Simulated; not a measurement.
CH7AlOSSi can be A, `C[O][AlH][S][SiH3]`, or B, `C[SiH](S)[AlH][OH]`.

Gas-phase electronic energies from the program, PBE0-D4/def2-TZVP geometries. CBS: MP2 limit from def2 TZ/QZ plus the TZ coupled-cluster correction, frozen cores. DFT in def2-TZVPP. Each species was taken in one conformer, which may not be the lowest. Close contacts that the SMILES don't draw, and that count in the energies: Al···S 2.63 Å in `C[SiH](S)[AlH][OH]`.

A:

Z-matrix (Å, degrees):
```
C
O 1 1.391
H 1 1.095 2 110.9
H 1 1.094 2 109.6 3 -119.2
H 1 1.095 2 112.0 3 120.8
Al 2 1.666 1 150.9 3 -82.8
S 6 2.186 2 124.1 1 2.6
H 6 1.569 2 118.2 1 -177.4
Si 7 2.134 6 101.3 2 3.8
H 9 1.483 7 106.8 6 172.0
H 9 1.486 7 111.6 6 -68.9
H 9 1.485 7 111.6 6 52.7
```

B:

```xyz
12

C    -1.074   -0.825    1.749
Si   -0.841   -0.009    0.080
S     0.531    1.780    0.315
Al    0.982   -0.109   -1.451
O     0.681    0.399   -3.049
H    -0.132   -1.229    2.123
H    -1.473   -0.118    2.480
H    -1.780   -1.655    1.653
H    -2.096    0.679   -0.331
H     1.435    1.124    1.064
H     2.388   -0.676   -0.980
H     1.379    0.640   -3.654
```

Q: Which isomer does CCSD(T)/CBS put lower? Give the gap. (Estimate.)

A: Computed: A, by 5.2 kcal/mol.

Q: Give E(B) − E(A) in kcal/mol with MP2/def2-TZVPP, B2PLYP, CCSD/def2-TZVPP, HF/def2-TZVPP, ωB97M-V, CCSD(T)/def2-TZVPP, PBE0-D4. (An estimate is asked.)

A: the program gave: MP2/def2-TZVPP 5.7, B2PLYP 7.1, CCSD/def2-TZVPP 6.8, HF/def2-TZVPP 15.7, ωB97M-V 5.5, CCSD(T)/def2-TZVPP 5.5, PBE0-D4 2.6. None reverses the order clearly.

Largest T1 diagnostic: 0.012.

In def2-TZVPP, CCSD(T) changes the Hartree–Fock value by −10.1 kcal/mol (the triples alone add −1.3 kcal/mol) and MP2 changes it by −10.0 kcal/mol. From PBE to PBE0 (25 % exact exchange), in def2-TZVPP and without D4, E(B) − E(A) moves by +1.8 kcal/mol.

Wall times of runs on species here (12 atoms): PBE0-D4/def2-TZVPP single point (2 runs), 4.2 to 4.3 s each; wB97M-V/def2-TZVPP single point (2 runs), 15 to 16 s each; PBE0-D4/def2-TZVP relaxation (2 runs), 50 to 78 s each; CCSD(T)/def2-TZVPP single point (2 runs), 3.3 to 3.7 min each. They ran on 4 threads of Arm Neoverse V1 or Arm Neoverse V2. The hosts were shared, so the times are rough. The program was a development build.
